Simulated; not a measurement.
A set of 12 reactions (redistribution), with CCSD(T)/CBS values in kJ/mol:

```csv
reaction,ΔE
`[CH3][Al]([Cl])[Cl]` + `[F][Ti]([F])([F])[SH]` → `[SH][Al]([Cl])[Cl]` + `[CH3][Ti]([F])([F])[F]`,-3.2
`[CH3][Al]([SiH3])[Br]` + `O[BH][GaH2]` → `[CH3][Al]([SiH3])[BH]O` + `[GaH2][Br]`,55.2
`[OH][GeH2][O][SiH3]` + `[SiH3]S` → `[SiH3][O][GeH2][SH]` + `O[SiH3]`,-43.1
`B[SiH](C)CF` + `O[SiH](F)F` → `C[SiH](O)CF` + `B[SiH](F)F`,33.4
`[SiH3]/C=[CH]\[GaH2]` + `FC([SiH3])B[SiH3]` → `F[CH]([GaH2])B[SiH3]` + `[SiH3]/C=C/[SiH3]`,-42.2
`C[O][In]([OH])[OH]` + `[Br][Al]([Br])[Br]` → `C[O][In]([OH])[Br]` + `[OH][Al]([Br])[Br]`,-87.8
`NC1=C[SiH2]1` + `F[CH](F)[AlH][SiH3]` → `NC1=C[SiH]1[SiH3]` + `F[CH](F)[AlH2]`,1.8
`Cl[BH][ZnH]` + `BSB` → `B[S][ZnH]` + `BBCl`,-38.7
`CC(C)[SiH]` + `CC(C)O[SiH2]Cl` → `CC(C)O[SiH]` + `CC(C)[SiH2]Cl`,-47.7
`[F][In]([F])[SiH3]` + `[SiH3][CH2][AlH][SiH3]` → `[F][InH][SiH3]` + `F[CH]([SiH3])[AlH][SiH3]`,208.1
`N=CB[SiH3]` + `[NH2][SbH][SiH3]` → `N=CBN` + `[SiH3][SbH][SiH3]`,-241.0
`[SiH3]/C=[CH]\[GaH2]` + `[SiH3][SiH2]CCl` → `[SiH3][SiH2][CH2][GaH2]` + `[SiH3]/C=C/Cl`,-33.2
```

Program: an electronic-structure code. Geometries: PBE0-D4/def2-TZVP. ΔE: electronic, gas phase. CCSD(T)/CBS adds triple-zeta CCSD(T) − MP2 to the extrapolated MP2 energy (def2 sets, frozen cores). This one scheme is used for every species. Double bonds are as drawn, so ΔE can hold a change between cis and trans. Functionals use def2-TZVPP. B3LYP here is the variant with VWN-RPA as its local correlation; programs differ in this. Elements past krypton have def2 core potentials. For Br, Ga, Ge, In, Sb, Ti outer-core shells are correlated without core-valence functions, which leaves a few kJ/mol of doubt a bond. Scalar relativity is left out up to krypton. One conformer a species, not always the lowest. Close contacts that the SMILES don't draw, and that count in the energies: Al···F 1.99 Å in `F[CH](F)[AlH][SiH3]`; Al···F 1.96 Å in `F[CH](F)[AlH2]`.

Task: Give the mean, mean absolute and largest difference (level minus CCSD(T)/CBS, kJ/mol) for: r2SCAN-D4, B3LYP-D4, ωB97X-V, PBE, r2SCAN, PBE0, HF/def2-TZVPP, SCS-MP2/def2-TZVPP, CCSD(T)/def2-TZVPP, HF/def2-QZVPP, MP2/def2-QZVPP, SCS-MP2/def2-QZVPP, HF/CBS(def2), CCSD/CBS(def2). (Best estimate.)

Result: The calculation gave: 
```json
{"level": "r2SCAN-D4", "mean": "-0.6", "mean absolute": "4.9", "largest": "14.8"}
{"level": "B3LYP-D4", "mean": "-1.7", "mean absolute": "4.5", "largest": "-16.0"}
{"level": "ωB97X-V", "mean": "-0.1", "mean absolute": "4.0", "largest": "-13.2"}
{"level": "PBE", "mean": "0.2", "mean absolute": "7.0", "largest": "19.1"}
{"level": "r2SCAN", "mean": "-0.4", "mean absolute": "4.9", "largest": "14.9"}
{"level": "PBE0", "mean": "-0.8", "mean absolute": "4.9", "largest": "-14.0"}
{"level": "HF/def2-TZVPP", "mean": "-2.5", "mean absolute": "8.8", "largest": "29.9"}
{"level": "SCS-MP2/def2-TZVPP", "mean": "-0.2", "mean absolute": "1.9", "largest": "4.2"}
{"level": "CCSD(T)/def2-TZVPP", "mean": "-0.2", "mean absolute": "2.6", "largest": "-7.6"}
{"level": "HF/def2-QZVPP", "mean": "-2.2", "mean absolute": "8.8", "largest": "30.1"}
{"level": "MP2/def2-QZVPP", "mean": "0.4", "mean absolute": "4.4", "largest": "13.4"}
{"level": "SCS-MP2/def2-QZVPP", "mean": "0.0", "mean absolute": "1.8", "largest": "7.1"}
{"level": "HF/CBS(def2)", "mean": "-2.2", "mean absolute": "8.8", "largest": "30.2"}
{"level": "CCSD/CBS(def2)", "mean": "-0.7", "mean absolute": "2.4", "largest": "-10.1"}
```

The largest T1 diagnostic in the set is 0.025, for `[F][Ti]([F])([F])[SH]` (customary mark 0.02).

CCSD(T)/CBS is a level of theory with its own doubt, and the functionals carry their triple-zeta basis error, so these figures describe this set and don't rank the functionals.

Wall times of runs on species here (4 to 15 atoms): PBE0-D4/def2-TZVPP single point (47 runs), 1 to 17 s each on 2 to 4 threads, plus one NVIDIA H100 GPU for one of the runs; r2SCAN-D4/def2-TZVPP single point (47 runs), 2 to 20 s each on 2 to 4 threads, plus one NVIDIA H100 GPU for one of the runs; wB97X-V/def2-TZVPP single point (47 runs), 3 to 20 s each on 2 to 4 threads, plus one NVIDIA H100 GPU for one of the runs; PBE0-D4/def2-TZVP relaxation (47 runs), 6 s to 3.3 min each on 2 to 4 threads, plus one NVIDIA H100 GPU for 4 of the runs; CCSD(T)/def2-QZVPP single point (2 runs), 8.5 s to 1.9 min each on one NVIDIA H100 GPU, with 2 threads; PBE0-D4/def2-TZVP vibrational analysis (34 runs), 22 s to 4.4 min each on 2 to 4 threads, plus one NVIDIA H100 GPU for one of the runs. They ran on various AMD EPYC, Arm Neoverse and Intel Xeon processors (where recorded). Some hosts and some GPUs were shared, so the times are rough. The program was a development build.
